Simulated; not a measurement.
trans-NiH2(CO)2 (C2H2NiO2). Charge 0, multiplicity 1. Geometry PBE-D4/def2-SVP, basis def2-TZVP.

```xyz
7

Ni    0.002   -0.008    0.004
H     0.312   -0.453   -1.405
C     1.666    0.507    0.207
O     2.758    0.851    0.338
H    -0.308    0.437    1.414
C    -1.666   -0.506   -0.208
O    -2.764   -0.829   -0.351
```

```csv
run,HOMO (eV),LUMO (eV)
A,-10.04,-0.54
B,-8.91,-1.67
C,-6.23,-3.68
D,-10.57,-0.43
E,-8.22,-2.67
F,-10.48,1.00
```

LC-ωPBE has ω = 0.4 bohr⁻¹.

Task: The runs used BHLYP, HF, LC-ωPBE, PBE, r2SCAN0, ωB97M-V. Estimate which is which.

Result: A ωB97M-V (range-separated); B BHLYP (50 % exact exchange); C PBE (0 % exact exchange); D LC-ωPBE (range-separated); E r2SCAN0 (25 % exact exchange); F HF (100 % exact exchange). Exact exchange lowers occupied and raises empty levels; among semilocal functionals meta-GGAs tend to open the gap a little, and such runs are hard to tell apart. The gap grows from 2.56 eV (PBE) to 11.48 eV (HF).

Timing: 6 timed runs behind this (inputs of 7 atoms) took 3.8 to 13 s of wall time each (median 5.8 s), on 2 threads of Intel Xeon Platinum 8375C. The hosts were shared, so the times are rough. The program was a development build.
